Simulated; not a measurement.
Program: an electronic-structure code.

The input (input.yaml):

```yaml
crystal:
  periodic: [false, false, false]
  atoms:
    - { symbol: Ge, position_ang: [0.061402, 0.0, 0.033619] }
    - { symbol: Cl, position_ang: [-0.035197, 0.0, 2.166113] }
    - { symbol: H, position_ang: [1.47421, 0.0, -0.538505] }
    - { symbol: F, position_ang: [-0.810708, 1.375863, -0.538113] }
    - { symbol: F, position_ang: [-0.810708, -1.375863, -0.538113] }
basis:
  gaussian: { orbitals: def2-SVP }
hamiltonian:
  xc: b3lyp
  dispersion: d4
md:
  timestep: -0.5
  n_steps: 25
  ensemble: nvt_nose_hoover
  temperature: 300.0
  initial_velocities: maxwell_boltzmann
  seed: 212355
  nose_hoover: { tau: 20.0, chain_length: 3 }
```

Run as:

```bash
$ dft run input.yaml --threads 1 --pin off --max-ram 2048MiB --backend cpu --events-out ev --progress --plain --runs-dir out
```

Q: Does this input run?

A: The input was rejected before any iteration.

```
Error: invalid value for `md.timestep`: must be finite and > 0; got -0.5 fs
```

Cost: the B3LYP-D4/def2-SVP dynamics run behind this (5 atoms in its input) lasted 0.03 s of wall time on one thread of Intel Xeon Platinum 8259CL (Skylake/Cascade Lake). The host was shared, so the time is rough. The program was a development build.
